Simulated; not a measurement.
All-electron atom: Fl I in [Rn] 5f14 6d10 7s2 7p1.5 6f0.5 (fractional occupations, a model configuration). Method: scalar-relativistic Kohn-Sham, LDA (Slater exchange, Perdew-Wang correlation), spin-polarised, spherical densities, point nucleus; open shells are filled with parallel spins first (spin-orbit coupling, left out, can overturn this in heavy ions); computed with a radial shooting solver on a logarithmic mesh with Libxc functionals.

Unscreened Slater integrals over Kohn-Sham orbitals (hartree). They are taken over the spin-up orbitals. Empty in this configuration: 7d.

\begin{tabular}{lr}
integral & value \\ \hline
F0(6f,6f) & 0.034420 \\
F2(6f,6f) & 0.021476 \\
F4(6f,6f) & 0.015138 \\
F6(6f,6f) & 0.011523 \\
F0(6f,7p) & 0.040585 \\
F2(6f,7p) & 0.0011158 \\
G2(6f,7p) & 1.8128e-05 \\
G4(6f,7p) & 1.1501e-05 \\
F0(6f,7s) & 0.040586 \\
G3(6f,7s) & 1.8877e-06 \\
F0(6f,6d) & 0.040587 \\
F2(6f,6d) & 0.00024373 \\
F4(6f,6d) & 5.1246e-06 \\
G1(6f,6d) & 1.0603e-06 \\
G3(6f,6d) & 6.0314e-07 \\
G5(6f,6d) & 4.1248e-07 \\
F0(6f,7d) & 0.039521 \\
F2(6f,7d) & 0.012407 \\
F4(6f,7d) & 0.0068632 \\
G1(6f,7d) & 0.011248 \\
G3(6f,7d) & 0.0069294 \\
G5(6f,7d) & 0.0049151 \\
F0(7p,7p) & 0.27072 \\
F2(7p,7p) & 0.14609 \\
F0(7p,7s) & 0.31744 \\
G1(7p,7s) & 0.14700 \\
F0(7p,6d) & 0.33404 \\
F2(7p,6d) & 0.10919 \\
G1(7p,6d) & 0.050036 \\
G3(7p,6d) & 0.039091 \\
F0(7p,7d) & 0.10483 \\
F2(7p,7d) & 0.026520 \\
G1(7p,7d) & 0.019267 \\
G3(7p,7d) & 0.011964 \\
F0(7s,7s) & 0.42067 \\
F0(7s,6d) & 0.47496 \\
G2(7s,6d) & 0.16482 \\
F0(7s,7d) & 0.10699 \\
G2(7s,7d) & 0.0026068 \\
F0(6d,6d) & 0.58358 \\
F2(6d,6d) & 0.31035 \\
F4(6d,6d) & 0.20851 \\
F0(6d,7d) & 0.10784 \\
F2(6d,7d) & 0.0092074 \\
F4(6d,7d) & 0.0028518 \\
G0(6d,7d) & 0.0013614 \\
G2(6d,7d) & 0.0016850 \\
G4(6d,7d) & 0.0013662 \\
F0(7d,7d) & 0.071784 \\
F2(7d,7d) & 0.030917 \\
F4(7d,7d) & 0.018865 \\
\end{tabular}

Derived for the open shells (J is the average intra-shell exchange parameter used in DFT+U). 7p: J = F2/5 = 0.02922 hartree. 6f: F4/F2 = 0.705, F6/F2 = 0.537, J = (286 F2 + 195 F4 + 250 F6)/6435 = 0.001861 hartree.

The run behind this took 0.53 s of wall time on one thread (processor not recorded).
